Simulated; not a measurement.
Geometry optimisation, UKS LDA/STO-3G.

input.yaml

```yaml
crystal:
  periodic: [false, false, false]
  atoms:
    - { symbol: Si, position_ang: [-0.887861, 0.795551, 1.025683] }
    - { symbol: C, position_ang: [0.970623, -0.804015, -1.00363] }
    - { symbol: F, position_ang: [-1.797028, 0.16004, 2.216669] }
    - { symbol: F, position_ang: [-1.439909, 0.131193, -0.379232] }
    - { symbol: F, position_ang: [-1.237641, 2.383067, 0.945786] }
    - { symbol: H, position_ang: [1.504786, -0.456384, -0.124304] }
    - { symbol: H, position_ang: [0.517263, 0.540863, 1.198555] }
    - { symbol: H, position_ang: [1.050314, -1.89523, -1.068168] }
    - { symbol: H, position_ang: [-0.102292, -0.493833, -0.91215] }
    - { symbol: H, position_ang: [1.421644, -0.361254, -1.899109] }
magnetization:
  spin_polarized: true
basis:
  gaussian: { orbitals: STO-3G }
hamiltonian:
  xc: lda
relax:
  f_tol: 0.03
  max_steps: 50
```

Command:

```bash
$ dft run input.yaml --threads 1 --pin off --max-ram 2048MiB --backend cpu --events-out ev --progress --plain --runs-dir out
```

Task: Where does it end, and by what steps?

Result: The forces met the threshold. Limits of this set-up: minimal basis. After 5 steps the energy has fallen by 0.150 eV; H6 moved furthest, 0.53 Å.

```json
{"step": "0", "energy less start (eV)": "0.0000", "largest force component (eV/Å)": "0.806", "accepted": "yes"}
{"step": "1", "energy less start (eV)": "-0.1091", "largest force component (eV/Å)": "0.262", "accepted": "yes"}
{"step": "2", "energy less start (eV)": "-0.1419", "largest force component (eV/Å)": "0.104", "accepted": "yes"}
{"step": "3", "energy less start (eV)": "-0.0980", "largest force component (eV/Å)": "0.374", "accepted": "no"}
{"step": "4", "energy less start (eV)": "-0.1488", "largest force component (eV/Å)": "0.108", "accepted": "yes"}
{"step": "5", "energy less start (eV)": "-0.1504", "largest force component (eV/Å)": "0.026", "accepted": "yes"}
```

```xyz
10
Properties=species:S:1:pos:R:3
Si -1.013 0.919 1.189
C 1.078 -0.915 -1.154
F -2.045 0.229 2.241
F -1.231 0.153 -0.252
F -1.484 2.461 0.971
H 1.866 -0.711 -0.418
H 0.379 0.817 1.625
H 0.983 -2.000 -1.281
H 0.102 -0.482 -0.806
H 1.365 -0.469 -2.114
```

The run took 6.1 s on 1 CPU thread of a shared host.
